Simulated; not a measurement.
Series: Si29H36 with surface Si-H replaced by Si-NH2. All species are isolated molecules in the gas phase. Each species was relaxed from one start; no search for lower structures was made at this level. Quantity: redistribution energy (mixed species minus the weighted end members). Level 1: PBE-D3(BJ)/def2-SVP. Level 2: PBE0-D3(BJ)/def2-SVP // PBE-D3(BJ)/def2-SVP.

| case | level 1 (kcal/mol) | level 2 (kcal/mol) |
|---|---|---|
| 1 of 12 monohydride sites: Si29H35(NH2)1 nanodot, groups spread as far apart as possible | 2.9 | withheld |
| 9 of 12 monohydride sites: Si29H27(NH2)9 nanodot, groups spread as far apart as possible | 4.2 | 3.6 |
| 2 of 12 monohydride sites: Si29H34(NH2)2 nanodot, groups spread as far apart as possible | 5.7 | 5.0 |
| 4 of 12 monohydride sites: Si29H32(NH2)4 nanodot, groups spread as far apart as possible | 11.5 | 10.2 |
| 6 of 12 monohydride sites: Si29H30(NH2)6 nanodot, groups spread as far apart as possible | 12.1 | 11.0 |

Problem. Fit level 2 = a + b·x to the 4 complete rows by least squares, with x = level 1 in kcal/mol. Give a, b and the rms residual, and predict the withheld value.

Solution. Means of the 4 rows: x̄ = 8.375, ȳ = 7.45 kcal/mol. Σ(x − x̄)² = 48.227 and Σ(x − x̄)(y − ȳ) = 44.445, so b = 0.922 and a = ȳ − b·x̄ = -0.27 kcal/mol. The rms residual is 0.09 kcal/mol. At x = 2.9 the line gives 2.4 kcal/mol, outside the range of the fitted rows. The run for 1 of 12 monohydride sites: Si29H35(NH2)1 nanodot, groups spread as far apart as possible gave 2.4 kcal/mol, so the line is off by 0.0 kcal/mol, within twice the rms residual.

Codes: unnamed code.
